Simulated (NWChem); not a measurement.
```csv
,SMILES,formula,geometry optimised at
A,[Cd]([SeH])[SeH],CdH2Se2,PBE0/def2-SVP
B,[SeH][Zn][SeH],ZnH2Se2,PBE0/def2-SVP
C,[O]([BeH])C,CH4BeO,PBE0/def2-SVP
D,[SeH][Te][SeH],H2TeSe2,PBE0/def2-SVP
```

### Question
Rank by lowest singlet excitation energy, lowest first, as NWChem gives it at PBE0/def2-SVPD, TDA; def2 core potentials past Kr. Flexible species stand in one conformer each, which need not be the lowest.

### Answer
D (3.28 eV), A (4.17 eV), B (4.68 eV), C (7.32 eV)
